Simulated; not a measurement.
Reactions of FGeH$_{3}$ (`[F][GeH3]`).

Isolated molecules relaxed with PBE0-D4/def2-TZVP; ΔE leaves out vibrations. CCSD(T)/CBS is the MP2 limit (def2-TZVPP, def2-QZVPP) plus CCSD(T) − MP2 in def2-TZVPP, frozen cores. This one scheme is used for every species. DFT in def2-TZVPP. B3LYP here is the variant with VWN-RPA as its local correlation; programs differ in this. No spin–orbit coupling; open shells (•) take unrestricted orbitals. For Ge outer-core shells are correlated without core-valence functions, which leaves a few kJ/mol of doubt a bond. Scalar relativity is left out up to krypton. Each species was taken in one conformer, which may not be the lowest.

| reaction | B3LYP-D4 (kJ/mol) |
| --- | --- |
| `[F][GeH3]` + `CO[SiH](O)F` → `CO[SiH](F)[O][GeH3]` + H–F | 16 |
| `[F][GeH3]` + `BNC` → `B[N](C)[GeH3]` + H–F | 64 |
| `[F][GeH3]` + `CCOC(O)F` → `O[CH](F)[GeH2][F]` + `CCO` | 19 |
| `[F][GeH3]` + `[SH][GeH3]` → `[GeH3][S][GeH3]` + H–F | 8 |
| `[F][GeH3]` + `N[SiH2]N` → `N[SiH](N)[GeH3]` + H–F | 45 |
| `[F][GeH3]` + `[OH]`• → `[F][GeH2]`• + H₂O | -142 |
| `[F][GeH3]` + `C[CH2][Zn][CH3]` → `[CH3][Zn][CH2][CH2][GeH3]` + H–F | 76 |
| `[F][GeH3]` + `CO[SiH2]S` → `CO[SiH2][S][GeH3]` + H–F | 4 |
| `[F][GeH3]` + `[SiH3]CSCS` → `SC[S][GeH3]` + `FC[SiH3]` | 69 |

**Question.** Give the CCSD(T)/CBS values in the same order. (An estimate is asked.)

**Answer.** The program gave: 8, 48, 16, -4, 37, -143, 59, -6, 75 kJ/mol.

Largest T1 diagnostic: 0.014, for `[F][GeH2]`•.

Wall-clock times of runs on species here (2 to 15 atoms): PBE0-D4/def2-TZVPP single point (23 runs), 0.15 to 11 s each on 2 to 4 threads, plus one NVIDIA H100 GPU for 4 of the runs; PBE0-D4/def2-TZVP vibrational analysis (18 runs), 0.8 s to 3.3 min each on 2 to 4 threads, plus one NVIDIA H100 GPU for 5 of the runs. They ran on various AMD EPYC and Arm Neoverse processors (where recorded). Some hosts and some GPUs were shared with other jobs. The program was a development build.
